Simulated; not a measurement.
trans-Fe(SiCl3)2(CO)4 (FeSi₂C₄Cl₆O₄), 17 atoms. Hardware: 2 threads of AMD EPYC 7R13 on a shared host and a share (18 GiB) of an NVIDIA H100 80GB HBM3.

Correlated methods freeze 53 core orbitals; core or outer-core shells of Fe are correlated, in sets that lack core-valence functions. Single mean-field runs in def2-TZVP are fitted with def2-universal-jkfit.

Problem. How many basis functions does each of these runs have, and roughly what does it cost? HF/def2-TZVP, charge 0 singlet, energy, from earlier orbitals; PBE0-D4/def2-SVP, charge 0 singlet, energy, from earlier orbitals; PBE-D4/def2-SVP, charge 0 singlet, relaxation, 5 steps; PBE-D4/def2-TZVP, charge 0 singlet, energy and forces, from earlier orbitals; CCSD(T)/def2-SVP, charge 0 singlet, energy, from earlier orbitals; r2SCAN-D4/def2-TZVP, charge 0 singlet, energy, from earlier orbitals; PBE-D4/def2-SVP, charge 0 singlet, energy, from earlier orbitals; MP2/def2-TZVP, charge 0 singlet, energy, from earlier orbitals; PBE0-D4/def2-TZVP, charge 0 singlet, energy, from earlier orbitals.

Solution. Other jobs shared the machine, so times can vary by a factor of up to 3.

```csv
run,functions,fitting or Cholesky vectors,wall time,peak host memory (GiB)
"PBE0-D4/def2-SVP, charge 0 singlet, energy, from earlier orbitals",287,2713,2.3 s,0.9
"PBE-D4/def2-SVP, charge 0 singlet, energy, from earlier orbitals",287,3146,2.7 s,0.92
"HF/def2-TZVP, charge 0 singlet, energy, from earlier orbitals",589,1896,2.9 s,0.92
"PBE-D4/def2-TZVP, charge 0 singlet, energy and forces, from earlier orbitals",589,1896,3.8 s,0.99
"r2SCAN-D4/def2-TZVP, charge 0 singlet, energy, from earlier orbitals",589,1896,3.9 s,1
"PBE0-D4/def2-TZVP, charge 0 singlet, energy, from earlier orbitals",589,1896,4.1 s,0.97
"MP2/def2-TZVP, charge 0 singlet, energy, from earlier orbitals",589,3783,7 s,1.1
"PBE-D4/def2-SVP, charge 0 singlet, relaxation, 5 steps",287,3146,15 s,0.93
"CCSD(T)/def2-SVP, charge 0 singlet, energy, from earlier orbitals",287,2713,17 s,1.8
```
